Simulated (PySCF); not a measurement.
## Basis-set dependence of population analyses: `CN(C)[SiH2][SeH]`

C2H9NSeSi.
Structure used (PBE0-D3(BJ)/def2-SVP), in Å, numbered top down from 1:
```xyz
14
C2H9NSeSi angstrom
C     -1.5541   -0.5824    0.7659
N     -0.3822    0.1729    0.4022
C     -0.5795    1.5997    0.3407
Si     1.0675   -0.5674   -0.1718
Se     2.8867    0.4016    0.8386
H     -1.9543   -0.2470    1.7412
H     -2.3706   -0.4814    0.0236
H     -1.3152   -1.6526    0.8531
H     -1.2516    1.9010   -0.4872
H     -1.0229    1.9755    1.2812
H      0.3839    2.1150    0.2065
H      1.3409   -0.4253   -1.6387
H      0.9478   -2.0111    0.1798
H      3.5593    0.6643   -0.4413
```

PBE0 throughout (PySCF), one geometry, spherical d and f functions. Geometry: PBE0-D3(BJ)/def2-SVP, one conformer, isolated molecule. The calculation is non-relativistic, for selenium too. Atoms taken as equivalent share a column and are averaged.

Mulliken charges (e):

| basis | functions | C1/C3 | N2 | Si4 | Se5 | H6 (×6) | H12/H13 | H14 |
| --- | --- | --- | --- | --- | --- | --- | --- | --- |
| STO-3G | 51 | -0.150 | -0.410 | +0.662 | -0.187 | +0.076 | -0.112 | +0.003 |
| pcSseg-0 | 83 | -0.369 | -1.034 | +0.746 | -0.316 | +0.225 | -0.058 | +0.109 |
| 6-31G | 85 | -0.287 | -0.781 | +0.663 | -0.124 | +0.171 | -0.104 | -0.001 |
| 6-31G* | 110 | -0.369 | -0.517 | +0.546 | -0.331 | +0.178 | -0.074 | +0.120 |
| cc-pVDZ | 132 | +0.035 | -0.422 | +0.318 | -0.209 | +0.044 | -0.049 | +0.076 |
| def2-SVP | 137 | +0.078 | -0.555 | +0.507 | -0.269 | +0.040 | -0.075 | +0.071 |
| aug-cc-pVDZ | 213 | +0.746 | -0.320 | -0.521 | -0.425 | -0.189 | +0.359 | +0.190 |
| def2-TZVP | 232 | -0.302 | -0.183 | +0.239 | -0.285 | +0.125 | -0.025 | +0.133 |
| cc-pVTZ | 293 | -0.196 | -0.160 | +0.205 | -0.207 | +0.091 | -0.029 | +0.066 |

IAO charges (e):

```
      basis  functions   C1/C3      N2     Si4     Se5  H6 (×6)  H12/H13     H14
     STO-3G         51  -0.312  -0.419  +0.657  -0.113   +0.125   -0.116  -0.022
   pcSseg-0         83  -0.300  -0.464  +0.594  -0.221   +0.135   -0.093  +0.064
      6-31G         85  -0.319  -0.449  +0.587  -0.209   +0.141   -0.093  +0.052
     6-31G*        110  -0.294  -0.489  +0.736  -0.254   +0.133   -0.132  +0.059
    cc-pVDZ        132  -0.293  -0.481  +0.726  -0.250   +0.132   -0.131  +0.062
   def2-SVP        137  -0.283  -0.482  +0.742  -0.249   +0.128   -0.137  +0.060
aug-cc-pVDZ        213  -0.303  -0.490  +0.732  -0.261   +0.136   -0.130  +0.069
  def2-TZVP        232  -0.303  -0.505  +0.775  -0.262   +0.136   -0.141  +0.066
    cc-pVTZ        293  -0.304  -0.499  +0.760  -0.260   +0.136   -0.137  +0.066
```

Hirshfeld charges (e):

| basis | functions | C1/C3 | N2 | Si4 | Se5 | H6 (×6) | H12/H13 | H14 |
| --- | --- | --- | --- | --- | --- | --- | --- | --- |
| STO-3G | 51 | +0.016 | -0.234 | +0.459 | -0.201 | +0.011 | -0.080 | +0.035 |
| pcSseg-0 | 83 | -0.060 | -0.158 | +0.332 | -0.102 | +0.031 | -0.081 | +0.023 |
| 6-31G | 85 | -0.050 | -0.185 | +0.309 | -0.116 | +0.035 | -0.074 | +0.028 |
| 6-31G* | 110 | -0.049 | -0.173 | +0.296 | -0.130 | +0.036 | -0.076 | +0.042 |
| cc-pVDZ | 132 | -0.063 | -0.155 | +0.308 | -0.101 | +0.035 | -0.083 | +0.030 |
| def2-SVP | 137 | -0.066 | -0.155 | +0.316 | -0.100 | +0.035 | -0.084 | +0.029 |
| aug-cc-pVDZ | 213 | -0.076 | -0.186 | +0.320 | -0.089 | +0.040 | -0.079 | +0.025 |
| def2-TZVP | 232 | -0.071 | -0.179 | +0.313 | -0.094 | +0.039 | -0.080 | +0.029 |
| cc-pVTZ | 293 | -0.071 | -0.173 | +0.314 | -0.095 | +0.038 | -0.080 | +0.026 |

Some averages cover members that differ in this geometry, most widely: H6 (×6), Mulliken in aug-cc-pVDZ -0.376 to -0.068; H12/H13, Mulliken in aug-cc-pVDZ +0.313 to +0.406; C1/C3, Mulliken in aug-cc-pVDZ +0.708 to +0.784; H6 (×6), Mulliken in 6-31G* +0.169 to +0.198 e.

Task: Which scheme is steadiest as the basis changes?

Result: Largest range over the bases for any column: Hirshfeld 0.16 e, IAO 0.19 e, Mulliken 1.27 e. Hirshfeld charges move least and Mulliken charges most, counted in e. Without the minimal STO-3G basis the ranges are Hirshfeld 0.04, IAO 0.19, Mulliken 1.27 e.

Task: How much do the charges still move between the two largest bases, def2-TZVP and cc-pVTZ?

Result: At most, over all atoms: Mulliken 0.113 e, IAO 0.015 e, Hirshfeld 0.007 e.

Task: What do the same runs give for the total energy, the frontier levels and the dipole moment?

Result: 
```csv
basis,energy (Eh),HOMO (eV),LUMO (eV),μ (D)
STO-3G,-2795.2775,-3.45,4.92,2.16
pcSseg-0,-2823.5049,-6.36,0.34,2.15
6-31G,-2826.4047,-6.20,0.36,2.13
6-31G*,-2826.5647,-6.34,0.45,1.83
cc-pVDZ,-2826.8587,-6.33,0.33,1.60
def2-SVP,-2826.4061,-6.40,0.33,1.60
aug-cc-pVDZ,-2826.8718,-6.45,-0.40,1.58
def2-TZVP,-2826.9511,-6.50,0.05,1.58
cc-pVTZ,-2826.9934,-6.47,0.06,1.59
```

The dipole is fixed by the density alone, so its range of 0.58 D shows that the density itself changes with the basis, not only its division among atoms.

Timing: 9 timed runs behind this (inputs of 14 atoms) needed 7.8 to 70 s of wall time each (median 20 s), on one thread of Intel Xeon Platinum 8259CL. Of these: PBE0/STO-3G NMR shielding, 7.8 s; PBE0/6-31G NMR shielding, 14 s; PBE0/6-31G* NMR shielding, 17 s; PBE0/cc-pVDZ NMR shielding, 21 s; PBE0/aug-cc-pVDZ NMR shielding, 42 s; PBE0/cc-pVTZ NMR shielding, 70 s. This isn't a like-for-like benchmark. The hosts were shared, so the times are rough.
